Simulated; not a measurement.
CH3O, charge -1, singlet, geometry from GFN2-xTB (a state made from the parent by changing its charge) (a gas-phase anion, which may not be bound at this level), atoms displaced at random by about 0.08 Å a coordinate; PBE/def2-SVP, gradient.

The program was given this input:
Input:
```yaml
crystal:
  periodic: [false, false, false]
  atoms:
    - {symbol: C, position_ang: [-0.60849633, 0.03414493, -0.04211417]}
    - {symbol: O, position_ang: [0.64743893, -0.13939483, 0.01090249]}
    - {symbol: H, position_ang: [-1.04881716, -0.21611888, 1.10858839]}
    - {symbol: H, position_ang: [-0.82982397, 1.10295438, -0.32473641]}
    - {symbol: H, position_ang: [-1.08116120, -0.74090402, -0.57785912]}
basis:
  gaussian:
    orbitals: def2-SVP
hamiltonian:
  xc: pbe
total_charge: -1
output: {forces: true}
```

Output, abridged:

```
Functional definition: PBE
475 factors; their error is unknown
mean field evaluation 1: about -3124.1120 eV, gradient 1.2e1 eV
mean field evaluation 2: about -3124.0035 eV, gradient 1.4e1 eV
mean field evaluation 4: about -3124.5119 eV, gradient 2.1e0 eV
mean field evaluation 8: about -3124.5193 eV, gradient 3.9e-2 eV
mean field -3124.50326061 eV, -114.8233769630 hartree, gradient 6.5e-5 eV, S^2 0.000000; 0 other end points of the search recorded, 0 dependent functions left out
the calculation of the forces begins
reference -3124.50328542 eV, -114.8233778746 hartree; 9, 9 occupied and 34, 34 virtual orbitals, 475 factors
Total energy: -3124.50328542 eV, -114.8233778746 hartree
Atom 0 at    -0.608496     0.034145    -0.042114 Å, force     2.604756     0.426126     3.466276 eV/Å
Atom 1 at     0.647439    -0.139395     0.010902 Å, force     3.371292    -0.311221    -0.535059 eV/Å
Atom 2 at    -1.048817    -0.216119     1.108588 Å, force    -1.357187     0.766922    -0.444186 eV/Å
Atom 3 at    -0.829824     1.102954    -0.324736 Å, force    -1.874777     0.753482    -0.326723 eV/Å
Atom 4 at    -1.081161    -0.740904    -0.577859 Å, force    -2.744084    -1.635310    -2.160308 eV/Å
Dipole moment:    -0.142621     0.022655    -0.191577 e Å
```
